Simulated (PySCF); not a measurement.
B3LYP has the VWN-RPA correlation part, as in Gaussian. 

```xyz
12

O     -1.6179    -0.6766     1.4410
Si    -1.6927     0.3326     0.1315
Si     0.4982     1.0365    -0.2710
Si     1.9221    -0.8146    -0.3857
H     -2.4406    -1.0422     1.7692
H     -2.2232    -0.3800    -1.0683
H     -2.6098     1.4810     0.3922
H      0.5214     1.7758    -1.5659
H      0.9543     1.9639     0.8018
H      3.3033    -0.4017    -0.7571
H      1.9662    -1.5102     0.9275
H      1.4189    -1.7646    -1.4153
```

Charge 0, multiplicity 1.

Task: Give the Mulliken and meta-Löwdin atomic charges from B3LYP-D3(BJ)/def2-TZVP // PBE0-D3(BJ)/def2-TZVP (PySCF).

Result: 
```csv
atom,Mulliken (e),meta-Löwdin (e)
O1,-0.52,-0.76
Si2,0.36,0.68
Si3,0.08,0.12
Si4,0.13,0.25
H5,0.31,0.35
H6,-0.07,-0.13
H7,-0.07,-0.12
H8,-0.05,-0.08
H9,-0.04,-0.07
H10,-0.05,-0.08
H11,-0.04,-0.08
H12,-0.05,-0.08
```
